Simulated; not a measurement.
One change: `NC(O)=S` becomes `NC(=S)[SiH2]O`.

PBE0-D4/def2-TZVP geometries, multiplicity 1. Each molecule was computed in one conformer, which needn't be the lowest.

```json
{"property": "HOMO energy (PBE0/def2-TZVPP) / eV", "`NC(O)=S`": "-6.51"}
{"property": "HOMO energy (ωB97M-V/def2-TZVPP) / eV", "`NC(O)=S`": "-8.71"}
{"property": "HOMO–LUMO gap (PBE0/def2-TZVPP) / eV", "`NC(O)=S`": "6.21"}
{"property": "HOMO–LUMO gap (B3LYP/def2-TZVPP) / eV", "`NC(O)=S`": "5.73"}
{"property": "HOMO energy (B3LYP/def2-TZVPP) / eV", "`NC(O)=S`": "-6.27"}
{"property": "LUMO energy (PBE/def2-TZVPP) / eV", "`NC(O)=S`": "-1.25"}
```

Problem. Give the same properties after the change, and the shifts. (An estimate is asked.)

Solution. Computed: 
```csv
property,`NC(=S)[SiH2]O`,shift
HOMO energy (PBE0/def2-TZVPP) / eV,-6.18,0.33
HOMO energy (ωB97M-V/def2-TZVPP) / eV,-8.32,0.39
HOMO–LUMO gap (PBE0/def2-TZVPP) / eV,4.87,-1.34
HOMO–LUMO gap (B3LYP/def2-TZVPP) / eV,4.45,-1.28
HOMO energy (B3LYP/def2-TZVPP) / eV,-5.94,0.33
LUMO energy (PBE/def2-TZVPP) / eV,-2.20,-0.95
```

With PBE0 the HOMO rises by 0.33 eV and the LUMO falls by 1.01 eV, so the gap narrows by about 1.34 eV. PBE moves the HOMO by 0.24 eV and ωB97M-V by 0.39 eV.

B3LYP here is the variant with VWN-RPA as its local correlation; programs differ in this.

Positive LUMOs are unbound, so they and the gaps depend on the basis.

Wall times of runs on species here (7 to 10 atoms): PBE0-D4/def2-TZVPP single point (2 runs), 1.8 to 2.6 s each on 2 to 4 threads; PBE0-D4/def2-TZVP vibrational analysis, 78 s on 2 threads. They ran on Arm Neoverse V1 or Intel Xeon Platinum 8581C. The hosts were shared, so the times are rough. The program was a development build.
